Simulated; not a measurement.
Rn+, configuration [Xe] 4f13.5 5d10 6s2 6p5.5 (fractional occupations, a model configuration).

Calculated with a radial shooting solver on a logarithmic mesh with Libxc functionals: scalar-relativistic Kohn-Sham, BLYP, spin-unpolarised, spherical densities, point nucleus.

Energy parts (eV):
total: -640919.45
kinetic: 735659.81
electron-nucleus: -1607119.51
Hartree: 241960.24
exchange-correlation: -11419.99

Orbitals (lengths in bohr, moments of r in powers of bohr; r(90%) holds 90 % of the orbital's charge):
| orbital | occ. | eigenvalue (eV) | r(90%) | <r^2> | <1/r> |
|---|---|---|---|---|---|
| 1s | 2 | -98682.89 | 0.0277 | 0.0003147 | 109.5 |
| 2s | 2 | -17987.92 | 0.0985 | 0.004746 | 25.75 |
| 2p | 6 | -15249.46 | 0.0947 | 0.004119 | 22.18 |
| 3s | 2 | -4429.148 | 0.239 | 0.03045 | 9.526 |
| 3p | 6 | -3655.236 | 0.248 | 0.03196 | 8.506 |
| 3d | 10 | -2915.515 | 0.233 | 0.02651 | 7.949 |
| 4s | 2 | -1071.278 | 0.510 | 0.1430 | 4.133 |
| 4p | 6 | -817.5593 | 0.551 | 0.1648 | 3.687 |
| 4d | 10 | -539.6201 | 0.590 | 0.1821 | 3.327 |
| 4f | 13.5 | -237.0683 | 0.633 | 0.1933 | 2.966 |
| 5s | 2 | -216.6377 | 1.08 | 0.6523 | 1.806 |
| 5p | 6 | -141.7985 | 1.23 | 0.8374 | 1.559 |
| 5d | 10 | -58.9846 | 1.56 | 1.279 | 1.243 |
| 6s | 2 | -31.8671 | 2.59 | 3.654 | 0.7191 |
| 6p | 5.5 | -16.4577 | 3.38 | 6.024 | 0.5536 |

The highest occupied level is 6p at -16.458 eV. Summed over all electrons, <r^2> = 65.82 bohr^2, which gives a Langevin (diamagnetic) susceptibility term of -52.1 x 10^-6 cm^3/mol. The density falls to 0.001 e/bohr^3 at r = 4.27 bohr.

Timing: the run behind this took 0.16 s of wall time on one thread (processor not recorded).
